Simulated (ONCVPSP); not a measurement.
## Configuration tests for Cm (Z = 96) (ONCV)

| Quantity | Value |
| --- | --- |
| Element | curium |
| Generator | ONCVPSP 4.0.1 |
| Type | optimised norm-conserving Vanderbilt (ONCV) |
| Functional | PBEsol |
| Relativity | scalar-relativistic |
| Frozen core | [Xe] 4f14 5d10 |
| Valence charge | 18 |
| Reference configuration | 5f7 6s2 6p6 6d1 7s1.75 7p0.25 |
| Partial waves | 6s+7s: rc 2.20 bohr, ncon 3, nbas 8, qcut 5.1 1/bohr, 2 projectors; 6p+7p: rc 2.95 bohr, ncon 4, nbas 7, qcut 4.3 1/bohr, 2 projectors; 6d: rc 4.00 bohr, ncon 4, nbas 9, qcut 3.3 1/bohr, 2 projectors, debl 3.3 Ha; 5f: rc 1.75 bohr, ncon 4, nbas 9, qcut 9.6 1/bohr, 3 projectors, debl 1.6 Ha |
| Local potential | polynomial inside 1.55 bohr (lpopt 4, dvloc0 4 Ha) |
| Core correction | Teter function, fcfact 4.75, rcfact 1.05 |

Energies are relative to the spin-unpolarised reference configuration 5f7 6s2 6p6 6d1 7s1.75 7p0.25; without spin polarisation the order of configurations can differ from experiment.

Give the all-electron excitation energy and the error of the potential for: 5f7 6s2 6p6 6d1 7s2 7p0; 5f7 6s2 6p6 6d1 7s1 7p0; 5f7 6s2 6p6 6d1 7s0 7p0; 5f7 6s2 6p6 6d0 7s2 7p0.

| valence configuration | charge | ΔE all-electron (eV) | error AE − PS (meV) |
| --- | --- | --- | --- |
| 5f7 6s2 6p6 6d1 7s2 7p0 | 0 | -0.876 | +0.4 |
| 5f7 6s2 6p6 6d1 7s1 7p0 | +1 | 6.303 | -0.3 |
| 5f7 6s2 6p6 6d1 7s0 7p0 | +2 | 19.110 | -4.2 |
| 5f7 6s2 6p6 6d0 7s2 7p0 | +1 | 4.366 | +19 |

Levels in the configuration 5f7 6s2 6p6 6d1 7s0 7p0:

| level | all-electron (eV) | pseudo (eV) |
| --- | --- | --- |
| 5f | -20.673 | -20.729 |
| 6s | -70.038 | -70.096 |
| 6p | -39.843 | -39.854 |
| 6d | -14.502 | -14.488 |

Note: no bound ghost flagged; GHOST(+) flagged for d at 118.3 eV.

The ONCVPSP run behind this needed 13 s (wall time) on one thread (processor not recorded).
